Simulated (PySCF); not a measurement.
Zr(C5H4CN)Cl3, C₆H₄Cl₃NZr (singlet state).
Geometry (PBE0-D3(BJ)/def2-SVP, Å), atoms numbered from 1 in this order:
```
atom  x, y, z in Å
Zr1   -0.0191    0.1984   -1.4414
C2     0.4222   -0.7805    0.8258
C3     1.1695   -1.9892    0.9158
N4     1.7758   -2.9733    0.9999
C5    -0.9952   -0.6809    0.7057
C6    -1.3204    0.6882    0.6461
C7    -0.1173    1.4392    0.7389
C8     0.9602    0.5398    0.8549
H9    -1.6843   -1.5216    0.6542
H10   -2.3214    1.1021    0.5298
H11   -0.0403    2.5254    0.7062
H12    2.0168    0.7877    0.9369
Cl13   2.2090    0.2022   -2.1702
Cl14  -1.0442    2.0540   -2.4396
Cl15  -1.0441   -1.6677   -2.4188
```

The calculation used PBE0-D3(BJ)/def2-SVP geometry optimisation, gas phase, def2 core potentials past Kr in PySCF 2.14.0.

Take the most abundant isotopes and a rigid rotor. The values belong to one conformer.

Question: Give the principal moments of inertia and the rotational constants in cm⁻¹.

Answer: Ia = 669.96, Ib = 980.39, Ic = 1041.34 u·Å²; 505379 MHz·u·Å²/I gives 754.3, 515.5 and 485.3 MHz, that is A = 0.02516, B = 0.01719, C = 0.01619 cm⁻¹.

Question: Classify the top.

Answer: An asymmetric top: κ = (2 × 515.5 − 754.3 − 485.3)/(754.3 − 485.3) = -0.78.

Question: What does the inertial defect say?

Answer: Not planar: Δ = Ic − Ia − Ib = -609.00 u·Å². For a rigid frame Δ = −2 Σ m c², so Σ m c² = 304.50 u·Å² lies off the ab plane: 13.29 from hydrogen and 291.21 from heavier atoms. The atom farthest from that plane is 2.19 Å away.

Question: Give the other two planar moments, Paa and Pbb, and the rms extents of the mass along the axes.

Answer: Paa = Σ m a² = (Ib + Ic − Ia)/2 = 675.89 and Pbb = Σ m b² = (Ia + Ic − Ib)/2 = 365.46 u·Å². With the mass M = 284.85 u, the rms extents √(P/M) along a, b and c are 1.54, 1.13, 1.03 Å.

Question: Which types of transition are allowed, and where do some lines up to J = 3 fall?

Answer: The dipole components are |μa| = 1.02 D, |μb| = 4.95 D, |μc| = 0.08 D. Intensities carry the squares of the components, which stand as 0.04 : 1.00 : 0.00 (a : b : c). Some of the stronger lines:

```tsv
type	branch	J(Ka,Kc)	MHz	lower level (cm⁻¹)
b	Q	2(1,1) ← 2(0,2)	302	0.100
b	Q	3(1,2) ← 3(0,3)	356	0.200
b	Q	2(2,0) ← 2(1,1)	719	0.110
b	Q	2(2,1) ← 2(1,2)	807	0.107
b	Q	3(2,2) ← 3(1,3)	854	0.206
b	R	1(1,1) ← 0(0,0)	1240	0.000
b	Q	3(3,1) ← 3(2,2)	1271	0.234
b	R	3(1,2) ← 2(2,1)	2329	0.134
b	R	3(0,3) ← 2(1,2)	2780	0.107
b	R	3(1,3) ← 2(0,2)	3167	0.100
b	R	3(2,1) ← 2(1,2)	3823	0.107
b	R	3(3,0) ← 2(2,1)	4274	0.134
```

PBE0-D3(BJ)/def2-SVP frequencies: not computed here. Zero-point vibration and centrifugal distortion are left out. Quadrupole hyperfine structure (14N, 35Cl) is left out.

On one thread, Intel Xeon Platinum 8375C at 2.90 GHz (x86_64), no GPU, shared host, this took 5.3 min wall and 1.2 GiB of memory at its peak. This is the geometry optimisation.
